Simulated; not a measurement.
Results of a calculation; reference values are marked as such.
All-electron atom: Og in [Rn] 5f14 6d10 7p6 6f2 (a chosen configuration; the ground configuration is not known).

Code: a radial shooting solver on a logarithmic mesh with Libxc functionals. Model: scalar-relativistic Kohn-Sham, exchange-only LDA, spin-polarised, spherical densities, finite nucleus; open shells are filled with parallel spins first (spin-orbit coupling, left out, can overturn this in heavy ions); Fermi nuclear charge, rms radius 6.14 fm (estimated from 0.836 A^(1/3) + 0.57 fm).

Energy parts (hartree):
total: -54115.6159
kinetic: 75485.4742
electron-nucleus: -147645.1662
Hartree: 18760.9929
exchange: -716.9168

Orbitals (lengths in bohr, moments of r in powers of bohr):
orbital  occ.  eigenvalue (hartree)   <1/r>      <r^2>
1s up       1             -8178.180   217.0  0.0001154
1s down     1             -8178.180   217.0  0.0001154
2s up       1             -1712.628   51.14   0.001666
2s down     1             -1712.628   51.14   0.001666
2p up       3             -1232.717   33.78   0.001858
2p down     3             -1232.717   33.78   0.001858
3s up       1             -465.8159   17.88    0.01099
3s down     1             -465.8158   17.88    0.01099
3p up       3             -338.7816   13.25    0.01391
3p down     3             -338.7815   13.25    0.01391
3d up       5             -270.2223   11.78    0.01203
3d down     5             -270.2222   11.78    0.01203
4s up       1             -137.5192   7.767    0.04902
4s down     1             -137.5192   7.767    0.04902
4p up       3             -96.51960   6.064    0.06471
4p down     3             -96.51955   6.064    0.06471
4d up       5             -70.52727   5.387    0.07005
4d down     5             -70.52721   5.387    0.07005
4f up       7             -47.49410   5.007    0.06243
4f down     7             -47.49399   5.007    0.06243
5s up       1             -38.42513   3.706     0.1850
5s down     1             -38.42491   3.706     0.1850
5p up       3             -24.53659   2.941     0.2563
5p down     3             -24.53637   2.941     0.2563
5d up       5             -14.85377   2.520     0.3241
5d down     5             -14.85359   2.520     0.3241
5f up       7              -6.16107   2.114     0.4303
5f down     7              -6.16087   2.114     0.4302
6s up       1              -8.63095   1.742     0.7151
6s down     1              -8.63065   1.743     0.7150
6p up       3              -4.58491   1.336      1.110
6p down     3              -4.58373   1.336      1.109
6d up       5              -1.77383   1.012      1.858
6d down     5              -1.77089   1.013      1.855
6f up       2              -0.01161  0.1858      107.3
7s up       0              -1.42252  0.7483      3.377
7s down     0              -1.41671  0.7493      3.368
7p up       3              -0.57413  0.5200      6.640
7p down     3              -0.56384  0.5232      6.539
7d up       0              -0.10645  0.2773      24.04
7d down     0              -0.07621  0.3012      19.80

The highest occupied level is 6f up at -0.316 eV. The configuration is held as typed, so some empty levels lie below it. Summed over all electrons, <r^2> = 294.3 bohr^2, which gives a Langevin (diamagnetic) susceptibility term of -233 x 10^-6 cm^3/mol. The spin density at the nucleus is -4.093 e/bohr^3 (1s 0.187, 2s -0.109, 3s -0.522, 4s 0.252, 5s -0.293, 6s -3.608). The electron density at the nucleus is 7.146e+07 e/bohr^3 (large components only).

The calculation behind this took 0.64 s (wall time) on one thread (processor not recorded).
